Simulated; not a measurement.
Input: A basis named .json is the Basis Set Exchange file of that set.

Input:
```yaml
crystal:
  periodic: [false, false, false]
  atoms:
    - {symbol: Hg, position_ang: [0.00000000, 0.00000000, 0.00000000]}
    - {symbol: I, position_ang: [0.00000000, 0.00000000, 3.03933217]}
    - {symbol: I, position_ang: [-0.00000000, -0.00000000, -3.03933217]}
basis:
  gaussian:
    orbitals: def2-QZVPP.json
    fitting: {mean_field: def2-universal-jkfit, correlation: def2-QZVPP-RIFIT.json}
total_charge: -1
magnetization: {spin_polarized: true, initial_magnetization: 1}
correlation: {method: mp2, electrons: outside_noble_gas}
```

Problem. Predict the final energy.

Solution. -746.78145 Eh (RI-MP2/def2-QZVPP). The basis has 252 functions.
